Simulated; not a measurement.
Reactions of CH$_{4}$ClNOSSi (`N[Si](S)(Cl)C=O`).

Calculated with an electronic-structure code (gas phase, PBE0-D4/def2-TZVP geometries, no zero-point term in ΔE). CBS: MP2 limit from def2 TZ/QZ plus the TZ coupled-cluster correction, frozen cores. This one scheme is used for every species, atoms too. No spin–orbit coupling; open shells (•) take unrestricted orbitals. Spin–orbit coupling would lower the free atoms: a little for C, Cl, O, S, Si. One conformer a species, not always the lowest.

Task: Order these by ΔE at CCSD(T)/CBS, lowest first. (Best estimate.)
A. `N[Si](S)(Cl)C=O` + H₂ → `N[SiH](S)Cl` + `C=O`
B. `N[Si](S)(Cl)C=O` + ethanol → `CCOC=O` + `N[SiH](S)Cl`
C. `N[Si](S)(Cl)C=O` + H₂O → `O=CO` + `N[SiH](S)Cl`
D. `N[Si](S)(Cl)C=O` + CH₄ → `C[Si](N)(S)Cl` + `C=O`
E. `N[Si](S)(Cl)C=O` + CH₄ → `C[Si](S)(Cl)C=O` + NH₃
F. `N[Si](S)(Cl)C=O` → C• + Cl• + 4 H• + N• + O• + S• + Si•
G. `N[Si](S)(Cl)C=O` → `NC=O` + `S[Si]Cl`

Result: B (-68.4 kJ/mol), C (-49.5 kJ/mol), A (-36.6 kJ/mol), D (-22.5 kJ/mol), E (+56.9 kJ/mol), G (+144.8 kJ/mol), F (+3681.1 kJ/mol).

Largest T1 diagnostic: 0.016, for `O=CO`.

Wall times of runs on species here: PBE0-D4/def2-TZVP relaxation (14 runs), 0.15 s to 2.8 min each. They ran on 2 to 4 threads of various AMD EPYC, Arm Neoverse and Intel Xeon processors (where recorded). Some shared hosts; development build.
